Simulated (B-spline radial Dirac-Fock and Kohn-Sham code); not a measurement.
**Form factor and incoherent scattering function of Cf⁶⁰⁺**

System: the Cf⁶⁰⁺ ion, 1s2 2s2 2p6 3s2 3p6 3d10 4s2 4p6 4d2.

Input file task.json (cfg lists n, l and occupation; rrms is the nuclear radius in fm):

```json
{"items": [{
  "Z": 98,
  "q": 60,
  "cfg": [[1, 0, 2], [2, 0, 2], [2, 1, 6], [3, 0, 2], [3, 1, 6], [3, 2, 10], [4, 0, 2], [4, 1, 6], [4, 2, 2]],
  "A": 251,
  "rrms": 5.8435,
  "do": ["scatter"],
  "s": [0.0, 0.07, 0.09, 0.11, 0.14, 0.17, 0.21, 0.26, 0.32, 0.39, 0.48, 0.58, 0.72, 0.88, 1.08, 1.33, 1.63, 2.01, 2.47, 3.03, 3.72, 4.57, 5.61],
  "pz": [0, 0.1, 0.14, 0.2, 0.28, 0.4, 0.57, 0.8, 1.1, 1.6, 2.3, 3.2, 4.6, 6.5, 9.1, 13.0, 18.0, 26.0, 37.0, 52.0, 73.0],
  "hv_scatter": [2000, 5000, 10000, 17479.3, 30000, 50000, 200000, 1000000]
}]}
```

Run with: `python xray_run.py task.json out`

Model: relativistic Hartree-Fock (Dirac-Fock) wave functions, averaged over the configuration. Program: a radial atomic solver. f₀ is the Fourier transform of the spherical electron density, S the Waller-Hartree incoherent function, and s = sin θ/λ.

```
s (Å⁻¹)      f₀       S
      0  38.000   0.000
   0.07  37.955   0.042
   0.09  37.926   0.070
   0.11  37.889   0.104
   0.14  37.821   0.168
   0.17  37.737   0.247
   0.21  37.599   0.375
   0.26  37.389   0.571
   0.32  37.081   0.854
   0.39  36.649   1.246
   0.48  35.987   1.836
   0.58  35.124   2.587
   0.72  33.728   3.759
   0.88  31.934   5.200
   1.08  29.522   7.043
   1.33  26.473   9.281
   1.63  23.075  11.770
   2.01  19.492  14.567
   2.47  16.252  17.399
   3.03  13.401  20.122
   3.72  10.680  22.798
   4.57   8.084  25.524
   5.61   6.106  28.188
```

f₀ starts at the number of electrons, 38, and has fallen to half at s ≈ 2.08 Å⁻¹. The sum of ⟨r²⟩ over the electrons is 1.244 bohr².

Values without a named source are computed, but for edge energies of neutral atoms, which are taken from tables.
